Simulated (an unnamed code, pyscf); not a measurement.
H₃C–C⁺=O → H₂C=C=OH⁺, a hydrogen shift on the singlet surface: C–H broken, H–O formed. Structures and frequencies: ωB97X-D3(BJ)/def2-SVP in PySCF. Wave-function energies: unnamed code, frozen core, RHF or UHF references. In kcal/mol, from the reactant's lowest minimum found.

```csv
level,barrier,reaction energy
M06-2X/def2-TZVP,104.65,+39.42
r²SCAN/def2-TZVP,96.76,+39.99
CCSD(T)/cc-pV(D+d)Z,107.07,+46.71
CCSDT(Q)/cc-pV(D+d)Z,106.19,+46.72
CCSD(T)/cc-pV(T+d)Z,103.82,+43.12
CCSD(T)/cc-pV(Q+d)Z,103.60,+42.80
```

In cc-pV(D+d)Z, going from CCSD(T) to CCSDT(Q) shifts the barrier by -0.87 and the reaction energy by +0.01 kcal/mol. With HF in the quadruple-zeta basis and the correlation energy extrapolated as X⁻³ from X = 3, 4, CCSD(T) gives 103.38 and +42.50; adding the double-zeta shift gives ΔE‡ = 102.51 and ΔE = +42.51 kcal/mol, without core correlation, relativity or geometry relaxation at these levels. At the saddle there is also a short C–H contact that neither side keeps, which by itself doesn't show that another atom assists the step. The same reactants have a lower exit, to cyclic C₂H₃O+ (SMILES C1=[O+]C1) (barrier +86.65 kcal/mol at ωB97M-D3(BJ), against +104.65 kcal/mol here). This is the saddle that the search found; another between the same sides may lie lower.
